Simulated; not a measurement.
The numbers below are computed, except where a source is named.
The bohrium ion Bh3+, configuration [Hg] 5f14 6p5.5 6d4 7d0.5 (fractional occupations, a model configuration). Level of theory: scalar-relativistic Kohn-Sham, PBEsol, spin-unpolarised, spherical densities, point nucleus (a radial shooting solver on a logarithmic mesh with Libxc functionals).

Local quantities along the radius. ELF = 1/(1 + alpha^2) is the electron localisation function; alpha = (tau - tau_W)/tau_unif compares the Pauli kinetic energy density with that of the uniform gas. tau is taken from the large components.

r (bohr)     ELF    alpha
0.0007623  1.000  0.01470
0.001058   1.000  0.01875
0.001469   0.999  0.02503
0.002039   0.999  0.03555
0.002831   0.997  0.05482
0.00393    0.991  0.09405
0.005455   0.967   0.1839
0.007573   0.857   0.4092
0.01051    0.541   0.9212
0.01459    0.334    1.414
0.02026    0.485    1.031
0.02812    0.728   0.6116
0.03904    0.692   0.6676
0.05419    0.381    1.274
0.07523    0.492    1.016
0.1044     0.695   0.6630
0.145      0.381    1.274
0.2013     0.540   0.9235
0.2794     0.678   0.6897
0.3878     0.292    1.555
0.5384     0.615   0.7919
0.7474     0.548   0.9082
1.037      0.458    1.088
1.44       0.501   0.9985
1.999      0.283    1.592
2.775      0.047    4.518
3.853      0.007    12.15
5.348      0.014    8.464
7.425      0.002    19.98
10.31      0.000    167.0

On this mesh the ELF has minima near r = 0.015, 0.064, 0.17, 0.39 bohr, which separate the shells, and maxima near 0.033 (0.75), 0.10 (0.69), 0.24 (0.69), 0.64 (0.64), 1.4 (0.50).

Run time: the calculation behind this took 0.25 s of wall time on one thread (processor not recorded).
